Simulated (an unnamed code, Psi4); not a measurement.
Intermolecular potential of C2H7AlO ··· H3N (SMILES [CH3][Al]([CH3])[OH] and N). Monomers: optimised at B3LYP-D3(BJ) (def2-TZVP), held rigid. Orientation: lowest of the rigid-body minima from ten starts at GFN2-xTB (searched outside a hard wall at short contacts). The monomers approach along the line of their centres of mass (distance R); nothing else relaxes. The shortest distances reach bonding range, where SAPT0 and rigid monomers are unreliable.

SAPT0/jun-cc-pVDZ, frozen core (Psi4); PBE/def2-TZVP, counterpoise-corrected (Psi4); B3LYP/def2-TZVP, counterpoise-corrected (Psi4); wB97X-D/def2-TZVP, counterpoise-corrected (Psi4); MP2/aug-cc-pVTZ = DF-MP2/aug-cc-pVTZ, frozen core, counterpoise-corrected in Psi4 1.11; CCSD(T)/aug-cc-pVDZ = CCSD(T) on RHF/aug-cc-pVDZ, frozen core, counterpoise-corrected run with the unnamed code.

Cost and agreement with CCSD(T)/aug-cc-pVDZ over the 11 points of the scan, with CCSD(T)/aug-cc-pVDZ as yardstick. Costs are rough ratios of core time within Psi4 on shared cores, each with its mean field (Kohn-Sham runs search longer for lower solutions than correlated ones do); the miss is the largest difference from CCSD(T) of the interaction energy, in kcal/mol.

```csv
level,relative cost,largest difference
SAPT0/jun-cc-pVDZ,1,9.23
PBE/def2-TZVP,2,2.79
B3LYP/def2-TZVP,3,2.36
wB97X-D/def2-TZVP,3,5.82
MP2/aug-cc-pVTZ,5,6.31
```

Costs within a factor of two of each other count as equal.
